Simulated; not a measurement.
Values are calculated unless marked as measured or tabulated.
Se XXVII, configuration [He] 2s2 2p3 3s1 (not the ground configuration). Level of theory: scalar-relativistic Kohn-Sham, exchange-only LDA, spin-unpolarised, spherical densities, point nucleus (a radial shooting solver on a logarithmic mesh with Libxc functionals).

Normalised radial functions P(r) = r R(r), r in bohr:

```
   r/bohr * 3p (the largest magnitude, 1.69, reaches the edge; | marks zero)
 0.003006                             *
 0.004274                             *
 0.006127                             *
 0.008711                             |*
  0.01239                             |*
  0.01775                             |  *
  0.02525                             |   *
   0.0359                             |      *
  0.05145                             |          *
  0.07316                             |              *
   0.1049                             |               *
   0.1491                             |          *
    0.212                         *   |
   0.3039        *                    |
   0.4321  *                          |
   0.6144            *                |
   0.8806                         *   |
    1.252                             *
    1.795                             *
    2.552                             *
```

3p (empty): eigenvalue -1165.2 eV, 1 radial node at r = 0.195 bohr, <r> = 0.427 bohr, 90 % of the charge inside 0.630 bohr.

Run time: the run behind this took 0.05 s (wall time) on one thread (processor not recorded).
